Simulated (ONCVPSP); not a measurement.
Sb: ONCV pseudisation with PBE, fully relativistic reference atom.

Input for ONCVPSP 4.0.1:

```
# ATOM AND REFERENCE CONFIGURATION
# atsym  z   nc   nv     iexc    psfile
  Sb 51.00    8    3        4      upf
#
#   n    l    f
    1    0    2.00
    2    0    2.00
    2    1    6.00
    3    0    2.00
    3    1    6.00
    3    2   10.00
    4    0    2.00
    4    1    6.00
    4    2   10.00
    5    0    1.00
    5    1    4.00
#
# PSEUDOPOTENTIAL AND OPTIMIZATION
# lmax
    2
#
#   l,   rc,      ep,       ncon, nbas, qcut
    0    1.85    0.00    4    7    3.00
    1    1.55    0.00    4    7    4.40
    2    1.55    0.00    3    8   11.20
#
# LOCAL POTENTIAL
# lloc, lpopt,  rc(5),   dvloc0
    1    5    1.55    0.00
#
# VANDERBILT-KLEINMAN-BYLANDER PROJECTORs
# l, nproj, debl
    0    2    3.60
    1    0    0.40
    2    1    0.60
#
# MODEL CORE CHARGE
# icmod, fcfact, rcfact
    0    0.00    0.00
#
# LOG DERIVATIVE ANALYSIS
# epsh1, epsh2, depsh
   -3.00    5.00    0.02
#
# OUTPUT GRID
# rlmax, drl
    6.00    0.01
#
# TEST CONFIGURATIONS
# ncnf
    4
# nvcnf
#   n    l    f
    3
    4    2   10.00
    5    0    2.00
    5    1    3.00
#
    3
    4    2   10.00
    5    0    2.00
    5    1    2.00
#
    3
    4    2   10.00
    5    0    2.00
    5    1    1.00
#
    3
    4    2   10.00
    5    0    1.00
    5    1    3.00
#
```

Command:

```bash
oncvpspr.x < Sb.dat > Sb.out
```

Resulting log (shortened: citation, most of the input echo, consistency checks and plot data are left out):

```
[... start of the log left out ...]
 for l=   0

    Fraction of norm inside rc  0.349470
    Optimizing pswf for qcut=   3.01 a_B^-1,  ecut=   4.52 Ha
    Residual kinetic energy error=  1.24D-02 Ha

    Energy error per electron        Cutoff
         Ha          eV             Ha
         0.01000     0.27211        4.83
         0.00100     0.02721       20.75
         0.00010     0.00272       31.06
         0.00001     0.00027       36.26

Calculating optimized projector #   2

 for l=   0

    Fraction of norm inside rc  0.107419
    Optimizing pswf for qcut=   3.01 a_B^-1,  ecut=   4.52 Ha
    Residual kinetic energy error=  2.78D-01 Ha

    Energy error per electron        Cutoff
         Ha          eV             Ha
         0.01000     0.27211       13.35
         0.00100     0.02721       29.04
         0.00010     0.00272       47.49
         0.00001     0.00027       60.12

Calculating optimized projector #   1

 for l=   1

    Fraction of norm inside rc  0.072188
    Optimizing pswf for qcut=   4.41 a_B^-1,  ecut=   9.72 Ha

optimize: ERROR ps0norm > uunorm, code will stop
```

The run stopped because the continuity conditions at rc already need more norm inside rc than the all-electron wave has, so norm conservation cannot be met.

The run took about 0.79 s on one core of a shared server CPU.
